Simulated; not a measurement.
Reactions of ClF₂H₄NSi₂ (`F[SiH](F)N[SiH2]Cl`).

Gas-phase electronic energies from the program, PBE0-D4/def2-TZVP geometries. CCSD(T)/CBS adds triple-zeta CCSD(T) − MP2 to the extrapolated MP2 energy (def2 sets, frozen cores). This one scheme is used for every species, atoms too. For atomizations the MP2-based limit and the directly extrapolated one differ by several kJ/mol either way, and by 10 to 25 for some Ge, Se and Sn compounds, so smaller differences from it don't rank the levels. Open shells (•) are unrestricted, without spin–orbit coupling. Spin–orbit coupling would lower the free atoms: a little for Cl, F, Si. Elements past krypton have def2 core potentials. Bonds to Cd, Se are less sure, by a few kJ/mol each and by 10 to 20 or more in all where they break to atoms, as the def2 sets lack core-valence functions. Scalar relativity is left out up to krypton. One conformer a species, not always the lowest.

Problem. Order these by ΔE at CCSD(T)/CBS, lowest first. (Best estimate.)
A. `F[SiH](F)N[SiH2]Cl` + H₂ → `F[SiH](F)N[SiH3]` + HCl
B. `F[SiH](F)N[SiH2]Cl` + `[OH][Cd][Cl]` → `O[SiH2]N[SiH](F)F` + `[Cl][Cd][Cl]`
C. `F[SiH](F)N[SiH2]Cl` + `BNCC` → `BN(CC)[SiH2]Cl` + `N[SiH](F)F`
D. `F[SiH](F)N[SiH2]Cl` + `CC[SeH]` → `F[SiH](F)[SeH]` + `CCN[SiH2]Cl`
E. `F[SiH](F)N[SiH2]Cl` + `C=C[Si](O)(O)C=C` → `C=C[SiH](F)N[SiH2]Cl` + `C=C[Si](O)(O)F`
F. `F[SiH](F)N[SiH2]Cl` → Cl• + 2 F• + 4 H• + N• + 2 Si•
G. `F[SiH](F)N[SiH2]Cl` → `N[SiH](F)F` + `[SiH]Cl`
H. `F[SiH](F)N[SiH2]Cl` + `OCF` → `FCO[SiH2]Cl` + `N[SiH](F)F`

Solution. B (-1.22 eV), H (-0.32 eV), E (-0.12 eV), C (+0.17 eV), D (+0.46 eV), A (+0.90 eV), G (+2.71 eV), F (+38.66 eV).

Largest T1 diagnostic: 0.015, for `[OH][Cd][Cl]`.

Wall-clock times of runs on species here (2 to 15 atoms): PBE0-D4/def2-TZVP relaxation (19 runs), 0.15 s to 3.5 min each on 2 to 4 threads, plus one NVIDIA H100 GPU for 3 of the runs; PBE0-D4/def2-TZVP vibrational analysis (14 runs), 0.15 s to 3 min each on 2 to 4 threads. They ran on various AMD EPYC, Arm Neoverse and Intel Xeon processors (where recorded). Some hosts and some GPUs were shared, so the times are rough. The program was a development build.
